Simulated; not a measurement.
Isolated molecules relaxed with PBE0-D4/def2-TZVP; ΔE leaves out vibrations. CBS: MP2 limit from def2 TZ/QZ plus the TZ coupled-cluster correction, frozen cores. Functionals use def2-TZVPP. B3LYP here is the variant with VWN-RPA as its local correlation; programs differ in this. Elements past krypton have def2 core potentials. For W outer-core shells are correlated without core-valence functions, which leaves a few kJ/mol of doubt a bond. Each species was taken in one conformer, which may not be the lowest.

Consider the redistribution: `COB(C)OC` + `[NH]=[W](=[NH])([NH2])[Cl]` → `COB(N)OC` + `[CH3][W](=[NH])(=[NH])[Cl]`.

`COB(C)OC`:

Z-matrix (Å, degrees):
```
C
O 1 1.408
H 1 1.094 2 111.6
H 1 1.091 2 107.9 3 119.2
H 1 1.094 2 111.5 3 -121.6
B 2 1.367 1 121.7 3 60.6
O 6 1.360 2 117.3 1 180.0
C 6 1.570 2 123.7 1 -0.1
C 7 1.413 6 120.7 2 -0.0
H 8 1.095 6 111.4 2 -59.3
H 8 1.095 6 111.4 2 59.0
H 8 1.090 6 111.5 2 179.9
H 9 1.090 7 107.5 6 -179.9
H 9 1.093 7 111.3 6 60.5
H 9 1.093 7 111.3 6 -60.3
```

`[NH]=[W](=[NH])([NH2])[Cl]`:

```xyz
9

N    -1.495    0.104    0.928
W    -0.094    0.451   -0.058
N    -0.300    0.013   -1.737
N     1.358   -0.637    0.630
Cl    0.359    2.704    0.069
H    -2.437   -0.197    1.122
H    -0.792   -0.323   -2.550
H     2.041   -1.084    0.038
H     1.360   -1.031    1.558
```

`COB(N)OC`:

Cartesian coordinates in Å:
```
C 1.263 -1.553 0.363
O 0.778 -0.305 -0.055
B -0.543 0.031 0.118
N -1.490 -0.829 0.713
O -0.967 1.260 -0.308
C -0.060 2.153 -0.910
H 2.327 -1.600 0.128
H 0.759 -2.376 -0.156
H 1.143 -1.691 1.444
H -2.447 -0.548 0.822
H -1.284 -1.747 1.058
H 0.757 2.415 -0.230
H 0.376 1.731 -1.820
H -0.611 3.059 -1.167
```

`[CH3][W](=[NH])(=[NH])[Cl]`:

```xyz
10

C     1.172   -0.036    0.957
W    -0.690   -0.032   -0.040
N    -0.700    1.503   -0.863
N    -0.549   -1.364   -1.155
Cl   -2.461   -0.272    1.397
H     2.018    0.078    0.279
H     1.186    0.794    1.672
H     1.279   -0.985    1.491
H    -0.731    2.107   -1.670
H    -0.525   -1.793   -2.067
```

```
             level  ΔE (kJ/mol)  difference from CCSD(T)/CBS
            PBE-D4          2.6                          5.2
         r2SCAN-D4         -0.2                          2.4
           PBE0-D4         -1.9                          0.7
          B3LYP-D4         -0.4                          2.2
           ωB97X-V          1.1                          3.7
           ωB97M-V         -1.7                          0.9
            B2PLYP         -1.6                          1.0
               PBE          2.2                          4.8
            r2SCAN         -0.3                          2.3
              PBE0         -2.3                          0.3
             B3LYP         -1.0                          1.6
     HF/def2-TZVPP         -9.2                         -6.6
    MP2/def2-TZVPP         -4.6                         -2.0
SCS-MP2/def2-TZVPP         -4.2                         -1.6
   CCSD/def2-TZVPP         -5.1                         -2.5
CCSD(T)/def2-TZVPP         -2.7                         -0.1
     HF/def2-QZVPP        -10.3                         -7.7
    MP2/def2-QZVPP         -5.0                         -2.4
SCS-MP2/def2-QZVPP         -4.8                         -2.2
      HF/CBS(def2)        -10.4                         -7.8
     MP2/CBS(def2)         -4.6                         -2.0
    CCSD/CBS(def2)         -5.0                         -2.4
       CCSD(T)/CBS         -2.6                            0
```

Largest T1 diagnostic among the species: 0.020.

In def2-TZVPP, CCSD(T) changes the Hartree–Fock value by +6.5 kJ/mol (the triples alone add +2.4 kJ/mol) and MP2 changes it by +4.5 kJ/mol. From PBE to PBE0 (25 % exact exchange), in def2-TZVPP and without D4, ΔE moves by −4.5 kJ/mol.

CCSD(T)/CBS has its own doubt, a few kJ/mol and more with outer-core shells, so smaller differences from it don't rank the levels.

Wall times of runs on species here (9 to 15 atoms): PBE-D4/def2-TZVPP single point (4 runs), 1.9 to 3.2 s each on 2 to 8 threads, plus one NVIDIA H100 GPU for one of the runs; B3LYP-D4/def2-TZVPP single point (4 runs), 3.1 to 5.5 s each on 2 to 8 threads, plus one NVIDIA H100 GPU for one of the runs; wB97X-V/def2-TZVPP single point (4 runs), 3.4 to 8 s each on 2 to 8 threads, plus one NVIDIA H100 GPU for one of the runs; wB97M-V/def2-TZVPP single point (4 runs), 5.5 to 11 s each on 2 to 8 threads, plus one NVIDIA H100 GPU for one of the runs; PBE0-D4/def2-TZVP relaxation (4 runs), 19 to 76 s each on 2 to 8 threads, plus one NVIDIA H100 GPU for one of the runs; CCSD(T)/def2-TZVPP single point (4 runs), 5 s to 4.2 min each on 2 to 8 threads, plus one NVIDIA H100 GPU for one of the runs. They ran on various AMD EPYC and Arm Neoverse processors (where recorded). Some hosts and some GPUs were shared, and the program was a development build.
